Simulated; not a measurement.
Reactions of CH7ClFNSi2, SMILES `CN([SiH2]F)[SiH2]Cl`.

Isolated molecules relaxed with PBE0-D4/def2-TZVP; ΔE leaves out vibrations. CBS: MP2 limit from def2 TZ/QZ plus the TZ coupled-cluster correction, frozen cores. This one scheme is used for every species, atoms too. Functionals use def2-TZVPP. B3LYP here is the variant with VWN-RPA as its local correlation; programs differ in this. No spin–orbit coupling; open shells (•) take unrestricted orbitals. Spin–orbit coupling would lower the free atoms: a little for C, Cl, F, Si. Each species was taken in one conformer, which may not be the lowest.

```tsv
reaction	B3LYP-D4 (kJ/mol)	HF/CBS(def2) (kJ/mol)	ωB97M-V (kJ/mol)
`CN([SiH2]F)[SiH2]Cl` → C• + Cl• + F• + 7 H• + N• + 2 Si•	4629	3451	4657
`CN([SiH2]F)[SiH2]Cl` + H₂O → `CN([SiH2]O)[SiH2]F` + HCl	0	-5	1
`CN([SiH2]F)[SiH2]Cl` + `CCO` → `CCO[SiH2]Cl` + `CN[SiH2]F`	-44	-58	-42
`CN([SiH2]F)[SiH2]Cl` + `C=S` → `F[SiH2]C=S` + `CN[SiH2]Cl`	69	73	71
```

Problem. Give the CCSD(T)/CBS values in the same order. (Best estimate.)

Solution. The calculation gave: 4651, 3, -41, 72 kJ/mol.

Largest T1 diagnostic: 0.016, for `C=S`.

Wall times of runs on species here: PBE0-D4/def2-TZVP vibrational analysis (9 runs), 0.8 s to 5.1 min each. They ran on 2 to 4 threads of various AMD EPYC and Arm Neoverse processors (where recorded), plus one NVIDIA H100 GPU for one of the runs. Some shared hosts and GPUs; development build.
